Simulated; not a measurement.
Total energies of C$_{2}$H$_{8}$N$_{2}$OW, SMILES `C[O][W]([CH3])(=[NH])=[NH]`.

| atom | x (Å) | y (Å) | z (Å) |
| --- | --- | --- | --- |
| C1 | -1.7583 | 1.7310 | -0.6355 |
| O2 | -1.2749 | 0.4746 | -0.2459 |
| W3 | 0.3432 | -0.4801 | -0.2242 |
| C4 | 0.8164 | -1.0274 | 1.7737 |
| N5 | 1.6988 | 0.5116 | -0.7272 |
| N6 | 0.2497 | -2.0102 | -1.0715 |
| H7 | -2.2938 | 1.6454 | -1.5856 |
| H8 | -2.4559 | 2.0934 | 0.1245 |
| H9 | -0.9449 | 2.4545 | -0.7468 |
| H10 | 1.7528 | -1.5856 | 1.8230 |
| H11 | 0.0183 | -1.6573 | 2.1774 |
| H12 | 0.9175 | -0.1282 | 2.3883 |
| H13 | 2.5083 | 0.7070 | -1.2957 |
| H14 | 0.4227 | -2.7286 | -1.7546 |

Total charge 0; spin multiplicity 1. Correlated methods include outer-core shells of W, which these sets cover unevenly. W: def2 effective core potential. The geometry is a stationary point of PBE0-D4/def2-TZVP. It is one conformer, not always the lowest. Basis def2-TZVPP.

RPA on PBE orbitals: Hartree–Fock energy of these orbitals -330.61514 Eh, correlation -2.29317 Eh (frozen core).

```tsv
functional	energy without D4 (Eh)	D4 term (kJ/mol)
r2SCAN0	-332.84108	-9.6
CAM-B3LYP	-332.88030	-27.8
```

(1) Give the same for LDA (SPW92), PBE, revPBE, BLYP, r2SCAN, B97M-V, PBE0, B3LYP, r2SCANh, HSE06 (plane-wave form), BHLYP, LC-ωPBE, ωB97X-V, ωB97M-V, B2PLYP, PBE-QIDH. (Best estimate.)

B3LYP takes the VWN-RPA correlation (the form of Gaussian; ORCA's B3LYP/G). HSE06 is the plane-wave form, built on full-range PBE exchange. The double hybrids freeze the cores in their second-order part.

## Answers

(1) Computed: 
```json
{"functional": "LDA (SPW92)", "energy without D4 (Eh)": "-330.77369", "D4 term (kJ/mol)": "–"}
{"functional": "PBE", "energy without D4 (Eh)": "-332.78880", "D4 term (kJ/mol)": "-31.6"}
{"functional": "revPBE", "energy without D4 (Eh)": "-333.05863", "D4 term (kJ/mol)": "-85.6"}
{"functional": "BLYP", "energy without D4 (Eh)": "-332.97011", "D4 term (kJ/mol)": "-66.9"}
{"functional": "r2SCAN", "energy without D4 (Eh)": "-332.95416", "D4 term (kJ/mol)": "-8.1"}
{"functional": "B97M-V", "energy without D4 (Eh)": "-333.01700", "D4 term (kJ/mol)": "–"}
{"functional": "PBE0", "energy without D4 (Eh)": "-332.73358", "D4 term (kJ/mol)": "-27.1"}
{"functional": "B3LYP", "energy without D4 (Eh)": "-333.08823", "D4 term (kJ/mol)": "-50.6"}
{"functional": "r2SCANh", "energy without D4 (Eh)": "-332.90811", "D4 term (kJ/mol)": "-8.7"}
{"functional": "HSE06 (plane-wave form)", "energy without D4 (Eh)": "-332.71934", "D4 term (kJ/mol)": "-25.5"}
{"functional": "BHLYP", "energy without D4 (Eh)": "-332.74443", "D4 term (kJ/mol)": "-41.5"}
{"functional": "LC-ωPBE", "energy without D4 (Eh)": "-332.89508", "D4 term (kJ/mol)": "–"}
{"functional": "ωB97X-V", "energy without D4 (Eh)": "-332.92659", "D4 term (kJ/mol)": "–"}
{"functional": "ωB97M-V", "energy without D4 (Eh)": "-332.84291", "D4 term (kJ/mol)": "–"}
{"functional": "B2PLYP", "energy without D4 (Eh)": "-332.73850", "D4 term (kJ/mol)": "–"}
{"functional": "PBE-QIDH", "energy without D4 (Eh)": "-332.60110", "D4 term (kJ/mol)": "–"}
```

LC-ωPBE has ω = 0.4 bohr⁻¹.

Wall-clock times of runs on this molecule (14 atoms): LC-wPBE/def2-TZVPP single point, 4 s; PBE0-D4/def2-TZVPP single point, 4.5 s; wB97X-V/def2-TZVPP single point, 12 s; wB97M-V/def2-TZVPP single point, 17 s; PBE0-D4/def2-TZVP relaxation, 1.8 min; PBE0-D4/def2-TZVP vibrational analysis, 5 min. They ran on 4 threads of AMD EPYC 7R43. The hosts were shared with other jobs. The program was a development build.
